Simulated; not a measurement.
Input:

Input:
```yaml
crystal:
  periodic: [false, false, false]
  atoms:
    - {symbol: Y, position_ang: [-0.05165255, 0.09391166, 0.22549220]}
    - {symbol: F, position_ang: [-1.59608398, -1.15803817, -0.28261149]}
    - {symbol: F, position_ang: [0.09623841, 1.67458215, -1.07467136]}
    - {symbol: F, position_ang: [1.72367328, -0.92349452, 0.38014998]}
basis:
  gaussian:
    orbitals: def2-TZVPD
hamiltonian:
  xc: {name: B2GP-PLYP}
total_charge: -1
magnetization: {spin_polarized: true, initial_magnetization: 1}
correlation: {electrons: outside_noble_gas}
```

Which total energy does the run end on?

-337.93107 Eh (B2GP-PLYP/def2-TZVPD). The basis has 160 functions.
